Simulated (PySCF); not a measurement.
Frontier orbitals and the lowest excitations

Compound: ZnMe(SMe), C₂H₆SZn (singlet state).
Structure used (PBE0-D3(BJ)/def2-SVP), in Å, numbered top down from 1:
```
atom  x, y, z in Å
Zn1    0.3359   -0.7648    0.3559
C2     0.3455   -0.7976    2.2951
H3    -0.6744   -0.7026    2.7000
H4     0.9519    0.0257    2.7045
H5     0.7687   -1.7444    2.6670
S6     0.3392   -0.7485   -1.8317
C7    -0.3745    0.9065   -2.1483
H8    -1.3944    1.0056   -1.7497
H9    -0.4265    1.0273   -3.2395
H10    0.2532    1.7160   -1.7490
```

Computed with TDDFT PBE0/def2-SVPD, vertical, gas phase, core orbitals frozen in the response (PySCF 2.14.0, density-fitted response routines).

Kohn–Sham orbitals with the atoms that hold most of them (Löwdin shares over 4%, at most four atoms; ? is withheld):

| orbital | ε (eV) | atoms |
| --- | --- | --- |
| LUMO+2 | 0.00 | Zn1 60%, S6 19%, C2 10% |
| LUMO+1 | -0.27 | Zn1 42%, S6 27%, C2 14%, C7 5% |
| LUMO | -0.57 | ? |
| HOMO | -6.55 | S6 77%, C7 12%, Zn1 5% |
| HOMO-1 | -7.45 | ? |
| HOMO-2 | -8.83 | C2 32%, S6 23%, Zn1 20%, C7 7% |
| HOMO-3 | -10.17 | S6 46%, C7 30%, Zn1 10%, H9 6% |

Problem. Which atoms hold the LUMO, and with what shares?

Solution. Zn1 (bonded to C and S) 46%; S6 (bonded to C and Zn) 24%; C7 (bonded to S and 3 H) 10%; C2 (bonded to Zn and 3 H) 8%. By element: zinc 46%, sulfur 24%, carbon 18%.

Problem. Give the leading atoms of the HOMO-1.

Solution. S6 (bonded to C and Zn) 48%; C2 (bonded to Zn and 3 H) 19%; Zn1 (bonded to C and S) 13%; C7 (bonded to S and 3 H) 8%. By element: sulfur 48%, carbon 28%, zinc 13%.

Problem. The HOMO–LUMO gap is 5.98 eV. Where does the response calculation put the lowest singlet, and from which orbitals?

Solution. S1 is at 4.62 eV (f = 0.0010), 1.36 eV below the gap, made of HOMO→LUMO (98%). 

Problem. Give energy, strength and leading configuration of S1, S2 and S6, and follow the Löwdin shares of the leading atoms from the occupied to the empty orbital.

Solution. 
- S1 (4.62 eV, f 0.0010), HOMO→LUMO (98%): S6 77% → 24%, C7 12% → 10%, Zn1 5% → 46%; the Löwdin share of zinc is 5% in HOMO and 46% in LUMO
- S2 (5.05 eV, f 0.026), HOMO→LUMO+1 (98%): S6 77% → 27%, C7 12% → 5%, Zn1 5% → 42%; the Löwdin share of zinc is 5% in HOMO and 42% in LUMO+1
- S6 (6.35 eV, f 0.431), HOMO-1→LUMO+1 (79%): S6 48% → 27%, C2 19% → 14%, Zn1 13% → 42%; the Löwdin share of zinc is 13% in HOMO-1 and 42% in LUMO+1

Time and hardware: the TDDFT PBE0/def2-SVPD run behind this (10 atoms in its input) took 20 s on one thread of Intel Xeon 6975P-C, with a peak memory of 0.74 GiB. The host was shared with other jobs.
